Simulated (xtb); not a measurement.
xtb input (GFN2-xTB):

```bash
xtb mol.xyz --gfn 2 --ohess tight --chrg 0 --uhf 0
```
mol.xyz:
```
2

N      0.02951788     0.02043221    -0.97121722
N     -0.01179105    -0.01410368     0.96605572
```

Output:

```
           -------------------------------------------------
          |                Calculation Setup                |
           -------------------------------------------------

molecular fragmentation (1/2 indicates fragments):
12
# atoms in fragment 1/2:     1     1
 fragment masses (1/2) :       14.01       14.01
CMA distance (Bohr)    :   3.662
constraining FC (au)   :  0.0500

           -------------------------------------------------
          |                 G F N 2 - x T B                 |
           -------------------------------------------------

        Reference                      10.1021/acs.jctc.8b01176
      * Hamiltonian:
        H0-scaling (s, p, d)           1.850000    2.230000    2.230000
        zeta-weighting                 0.500000
      * Dispersion:
        s8                             2.700000
        a1                             0.520000
        a2                             5.000000
        s9                             5.000000
      * Repulsion:
        kExp                           1.500000    1.000000
        rExp                           1.000000
      * Coulomb:
        alpha                          2.000000
        third order                    shell-resolved
        anisotropic                    true
        a3                             3.000000
        a5                             4.000000
        cn-shift                       1.200000
        cn-exp                         4.000000
        max-rad                        5.000000

          ...................................................
          :                      SETUP                      :
          :.................................................:
          :  # basis functions                   8          :
          :  # atomic orbitals                   8          :
          :  # shells                            4          :
          :  # electrons                        10          :
          :  max. iterations                   250          :
          :  Hamiltonian                  GFN2-xTB          :
          :  restarted?                      false          :
          :  GBSA solvation                  false          :
          :  PC potential                    false          :
          :  electronic temp.          300.0000000     K    :
          :  accuracy                    1.0000000          :
          :  -> integral cutoff          0.2500000E+02      :
          :  -> integral neglect         0.1000000E-07      :
          :  -> SCF convergence          0.1000000E-05 Eh   :
          :  -> wf. convergence          0.1000000E-03 e    :
          :  Broyden damping             0.4000000          :
          :  net charge                          0          :
          :  unpaired electrons                  0          :
          ...................................................

[...]
Topologies differ in total number of bonds
Writing topology from bond orders to xtbtopo.mol

molecular dipole:
                 x           y           z       tot (Debye)
 q only:       -0.000      -0.000       0.000
   full:        0.000       0.000      -0.000       0.000
molecular quadrupole (traceless):
                xx          xy          yy          xz          yz          zz
 q only:        0.000      -0.000       0.000       0.000       0.000      -0.000
  q+dip:        0.185      -0.000       0.185       0.012       0.010      -0.370
   full:        0.844      -0.001       0.845       0.054       0.045      -1.689

           -------------------------------------------------
          |                Geometry Summary                 |
           -------------------------------------------------

      molecular mass/u    :       28.0134064
   center of mass at/Å    :        0.0088634       0.0031642      -0.0025808
  moments of inertia/u·Å² :        0.1091522E-17   0.8447961E+01   0.8447961E+01
rotational constants/cm⁻¹ :        0.1544415E+20   0.1995468E+01   0.1995468E+01

 * 1 selected distances

     #   Z          #   Z                                           value/Å
Molecule has the following symmetry elements: (i) (Cinf) (C2) 2*(sigma)
It seems to be the Dinfh point group
     0   0          0   0                                         0.0000000 (max)

 * 0 distinct bonds (by element types)

   Z      Z             #   av. dist./Å        max./Å        min./Å

           -------------------------------------------------
          |               Frequency Printout                |
           -------------------------------------------------
 vibrational frequencies (cm⁻¹)
eigval :        0.00     0.00     0.00     0.00     0.00  2436.86
 reduced masses (amu)
   1: 14.01   2: 14.01   3: 14.01   4: 14.01   5: 14.01   6: 14.01
 IR intensities (km·mol⁻¹)
   1:  0.00   2:  0.00   3:  0.00   4:  0.00   5:  0.00   6:  0.00
 Raman intensities (Ä⁴*amu⁻¹)
   1:  0.00   2:  0.00   3:  0.00   4:  0.00   5:  0.00   6:  0.00
 output can be read by thermo (or use thermo option).
 writing <g98.out> molden fake output.
 recommended (thermochemical) frequency scaling factor: 1.0
           -------------------------------------------------
          |             Thermodynamic Functions             |
           -------------------------------------------------

din symmetry found (for desy threshold:  0.10E+00) used in thermo

          ...................................................
          :                      SETUP                      :
          :.................................................:
          :  # frequencies                           1      :
          :  # imaginary freq.                       0      :
          :  linear?                              true      :
          :  only rotor calc.                    false      :
          :  symmetry                              din      :
          :  rotational number                       2      :
          :  scaling factor                  1.0000000      :
          :  rotor cutoff                   50.0000000 cm⁻¹ :
          :  imag. cutoff                  -20.0000000 cm⁻¹ :
          :.................................................:

    mode    ω/cm⁻¹     T·S(HO)/kcal·mol⁻¹    T·S(FR)/kcal·mol⁻¹   T·S(vib)
   ------------------------------------------------------------------------
   ------------------------------------------------------------------------

   temp. (K)  partition function   enthalpy   heat capacity  entropy
                                   cal/mol     cal/K/mol   cal/K/mol   J/K/mol
 298.15  VIB   1.00                    0.054      0.002      0.000
         ROT   51.9                  592.502      1.987      9.836
         INT   51.9                  592.556      1.989      9.837
         TR   0.143E+27             1481.254      4.968     35.909
         TOT                        2073.8099     6.9576    45.7454   191.3987

       T/K    H(0)-H(T)+PV         H(T)/Eh          T*S/Eh         G(T)/Eh
   ------------------------------------------------------------------------
    298.15    0.330483E-02    0.885641E-02    0.217351E-01   -0.128787E-01
   ------------------------------------------------------------------------

         :::::::::::::::::::::::::::::::::::::::::::::::::::::
         ::                  THERMODYNAMIC                  ::
         :::::::::::::::::::::::::::::::::::::::::::::::::::::
         :: total free energy          -5.776814097824 Eh   ::
         ::.................................................::
         :: total energy               -5.763935400118 Eh   ::
         :: zero point energy           0.005551584857 Eh   ::
         :: G(RRHO) w/o ZPVE           -0.018430282563 Eh   ::
         :: G(RRHO) contrib.           -0.012878697707 Eh   ::
         :::::::::::::::::::::::::::::::::::::::::::::::::::::

optimized geometry written to: xtbopt.xyz

           -------------------------------------------------
          | TOTAL ENERGY               -5.763935400118 Eh   |
          | TOTAL ENTHALPY             -5.755078988762 Eh   |
          | TOTAL FREE ENERGY          -5.776814097824 Eh   |
          | GRADIENT NORM               0.000355955807 Eh/α |
          | HOMO-LUMO GAP               4.127805929803 eV   |
           -------------------------------------------------
Note: The following floating-point exceptions are signalling: IEEE_DENORMAL
normal termination of xtb

------------------------------------------------------------------------
------------------------------------------------------------------------
 total:
 SCF:
 ANC optimizer:
 analytical hessian:
```
